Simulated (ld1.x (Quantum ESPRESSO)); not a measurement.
**Building the TM potential for dysprosium (Dy) (PBEsol, scalar-relativistic).**

The input file (ld1.x (Quantum ESPRESSO) 7.5):

```
&input
   title='Dy', zed=66., rel=1, dft='PBESOL', iswitch=3,
   config='[Xe] 4f10 5d0.5 6s1.5 6p0',
   nld=4, rlderiv=2.60, eminld=-6.0, emaxld=5.0, deld=0.02
 /
 &inputp
   pseudotype=2, tm=.true., lloc=-2, rcloc=1.90,
   nlcc=.false.,
   file_pseudopw='Dy.UPF', file_wfcaegen='ae.wfc', file_wfcncgen='nc.wfc', file_beta='beta', file_chi='chi'
 /
4
5S  1  0   2.00   0.00  1.80  1.80  0.0
5P  2  1   6.00   0.00  2.40  2.40  0.0
5D  3  2   0.50   0.00  2.05  2.05  0.0
4F  4  3  10.00   0.00  1.40  1.40  0.0
 &test
   configts(1)='4f10 5s2 5p6 5d0.5 6s1.5 6p0'
 /
```

Command:

```bash
ld1.x < Dy.in > Dy.out
```

Resulting log (shortened: banner, matrices, multipoles, cross overlaps and the repeated all-electron block are left out):

```
[... start of the log left out ...]

      Wfc   5P  rcut= 2.424  Using Troullier-Martins method

      Wfc   5D  rcut= 2.035  Using Troullier-Martins method

      Wfc   4F  rcut= 1.398  Using Troullier-Martins method

       Warning: n=2, l=0 expected 1 nodes, found 2
       Setting wfc to zero for this iteration
       (This warning will only be printed once per wavefunction)

     ------------------- End of pseudopotential generation -------------------

     Computing logarithmic derivative in   2.59637

       Warning: n=4, l=3 expected 0 nodes, found 1
       Setting wfc to zero for this iteration
       (This warning will only be printed once per wavefunction)

       Warning: n=1, l=0 expected 0 nodes, found 2
       Setting wfc to zero for this iteration
       (This warning will only be printed once per wavefunction)

       Warning: n=2, l=1 expected 0 nodes, found 1
       Setting wfc to zero for this iteration
       (This warning will only be printed once per wavefunction)

     [... 2 repeated lines left out ...]
       (This warning will only be printed once per wavefunction)

 %%%%%%%%%%%%%%%%%%%%%%%%%%%%%%%%%%%%%%%%%%%%%%%%%%%%%%%%%%%%%%%%%%%%%%%%%%%%%%
     Error in routine run_pseudo (1):
     Errors in PS-KS equation
 %%%%%%%%%%%%%%%%%%%%%%%%%%%%%%%%%%%%%%%%%%%%%%%%%%%%%%%%%%%%%%%%%%%%%%%%%%%%%%

     stopping ...
```

The run stopped because the pseudo-atom solver did not find the valence states with the expected number of nodes, which is the usual sign of a ghost state.

The run took about 1.6 s on one core of a shared server CPU.
